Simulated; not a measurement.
Reactions of C2H7NSi2, SMILES `C[SiH2][SiH]1C=N1`.

Calculated with an electronic-structure code (gas phase, PBE0-D4/def2-TZVP geometries, no zero-point term in ΔE). CBS: MP2 limit from def2 TZ/QZ plus the TZ coupled-cluster correction, frozen cores. This one scheme is used for every species. Functionals use def2-TZVPP. Elements past krypton have def2 core potentials. For Ge, Sn outer-core shells are correlated without core-valence functions, which leaves a few kJ/mol of doubt a bond. Scalar relativity is left out up to krypton. One conformer a species, not always the lowest.

| reaction | r2SCAN-D4 (kcal/mol) | ωB97X-V (kcal/mol) | CCSD(T)/CBS(def2) (kcal/mol) |
| --- | --- | --- | --- |
| `C[SiH2][SiH]1C=N1` + `[SiH3][Al]1[CH2][SiH2]1` → `[SiH3][SiH]1C=N1` + `C[SiH2][Al]1[CH2][SiH2]1` | 0.9 | 0.8 | 0.9 |
| `C[SiH2][SiH]1C=N1` + `C=CNC` → `C=CN[SiH2]C` + `C[SiH]1C=N1` | -28.1 | -28.9 | -29.8 |
| `C[SiH2][SiH]1C=N1` + `[OH][SnH2][F]` → `C[SiH2][SnH2][F]` + `O[SiH]1C=N1` | -21.4 | -22.6 | -22.1 |
| `C[SiH2][SiH]1C=N1` + `[SiH3][O][GeH3]` → `[SiH3][SiH]1C=N1` + `C[SiH2][O][GeH3]` | -2.4 | -2.2 | -2.2 |
| `C[SiH2][SiH]1C=N1` + CH₄ → `C[SiH]1C=N1` + `C[SiH3]` | 3.2 | 1.2 | 1.9 |
| `C[SiH2][SiH]1C=N1` + `COB(O)O` → `COB(O)OC` + `[SiH3][SiH]1C=N1` | 23.1 | 21.5 | 23.2 |
| `C[SiH2][SiH]1C=N1` + `BOCF` → `BOC[SiH2]C` + `F[SiH]1C=N1` | -37.4 | -38.6 | -40.3 |
| `C[SiH2][SiH]1C=N1` + `[CH3][GeH2][CH]=N` → `N=C[SiH]1C=N1` + `C[SiH2][GeH2][CH3]` | -5.5 | -5.3 | -5.0 |
| `C[SiH2][SiH]1C=N1` + `NC(O)O` → `N[SiH]1C=N1` + `C[SiH2]C(O)O` | -10.9 | -12.9 | -13.0 |
| `C[SiH2][SiH]1C=N1` + `BS[SiH2]C` → `C[SiH]1C=N1` + `BS[SiH2][SiH2]C` | 0.9 | 0.0 | 0.6 |

Largest T1 diagnostic: 0.017, for `[SiH3][SiH]1C=N1`.

Wall-clock times of runs on species here (5 to 14 atoms): PBE0-D4/def2-TZVPP single point (27 runs), 0.25 to 7 s each on 2 to 4 threads, plus one NVIDIA H100 GPU for 2 of the runs; PBE0-D4/def2-TZVP vibrational analysis (19 runs), 1.7 s to 4.2 min each on 2 to 4 threads. They ran on various AMD EPYC, Arm Neoverse and Intel Xeon processors (where recorded). Some hosts and some GPUs were shared, and the program was a development build.
